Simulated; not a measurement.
Starting geometry of a relaxation: BaH2, start shape: bent 120.

```xyz
3

Ba     0.0000     0.0000    -0.7891
H      2.0501     0.0000     0.3945
H     -2.0501     0.0000     0.3945
```
Charge 0, spin multiplicity 1.

Level of theory: CCSD(T)/def2-TZVP with def2 ECPs, restricted, no frozen orbitals.

After 5 energy evaluations the energy has fallen by 0.034 eV and the intended bonds are there, in a shape that is bent, 116°. The end point (C2v): minimum.

Final geometry:
```xyz
3

Ba     0.0000     0.0000    -0.8083
H      1.9271     0.0000     0.4041
H     -1.9271     0.0000     0.4041
```

Frozen orbitals beyond the core potentials: 0. Bonds are judged by distance (1.2 times the sum of covalent radii, 1.32 for bridging hydrogen, 1.5 where pieces are held stiffly; atoms across a flat four-ring of two O, N, S or halogen bridges, and doubly bridged s-block atoms, are not joined).
